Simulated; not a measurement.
`BOC(F)B[SiH3]` + `OCF` → `FCOB[SiH3]` + `BOCF`  (ligand exchange at a B–C bond)

Calculated with an electronic-structure code (gas phase, PBE0-D4/def2-TZVP geometries, no zero-point term in ΔE). CBS: MP2 limit from def2 TZ/QZ plus the TZ coupled-cluster correction, frozen cores. One conformer a species, not always the lowest.

```tsv
species	CCSD(T)/CBS(def2) energy (Eh)
`BOC(F)B[SiH3]`	-555.87317
`OCF`	-214.81254
`FCOB[SiH3]`	-530.50561
`BOCF`	-240.23545
```

Task: Work out ΔE.

Result: ΔE = (-530.50561) + (-240.23545) − (-555.87317) − (-214.81254) = -0.05535 Eh = -145.3 kJ/mol.

Largest T1 diagnostic among the species: 0.014.

Wall-clock times of runs on species here: PBE0-D4/def2-TZVP vibrational analysis (3 runs), 24 s to 2.7 min each. They ran on 2 to 4 threads of Arm Neoverse V1 or virtual AMD Turin (where recorded). Some shared hosts; development build.
